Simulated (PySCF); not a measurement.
Family: (BN)n rings. Isolated molecules, 0 K electronic values unless said otherwise. Each species was relaxed from one start; no search for lower structures was made at this level. Multiplicities of some members were assumed. All members: neutral, multiplicity 1. Level: CAM-B3LYP-D3(BJ)/def2-SVP (PySCF), beside PBE-D3(BJ)/def2-SVP // CAM-B3LYP-D3(BJ)/def2-SVP (PySCF) at the same geometries. 

| species | HOMO–LUMO gap, PBE (eV) | HOMO–LUMO gap, CAM-B3LYP-D3(BJ) (eV) |
|---|---|---|
| cyclo-B12N12 | 3.99 | 8.27 |
| cyclo-B10N10 | 4.03 | 8.32 |
| cyclo-B8N8 | 4.11 | withheld |
| cyclo-B6N6 | 4.27 | 8.67 |
| cyclo-B11N11 | 4.39 | 8.71 |
| cyclo-B5N5 | 5.82 | 10.29 |

Problem. Fit y = a + b·x, y being the HOMO–LUMO gap at the first level, to the 5 complete rows by least squares, with x = the PBE value in eV. Give a, b and the rms residual, and predict the withheld value.

Solution. Means of the 5 rows: x̄ = 4.5, ȳ = 8.852 eV. Σ(x − x̄)² = 2.2884 and Σ(x − x̄)(y − ȳ) = 2.5025, so b = 1.094 and a = ȳ − b·x̄ = 3.929 eV. The rms residual is 0.035 eV. At x = 4.11 the line gives 8.43 eV. The run for cyclo-B8N8 gave 8.44 eV, so the line is off by 0.01 eV, within twice the rms residual.

Codes: PySCF.
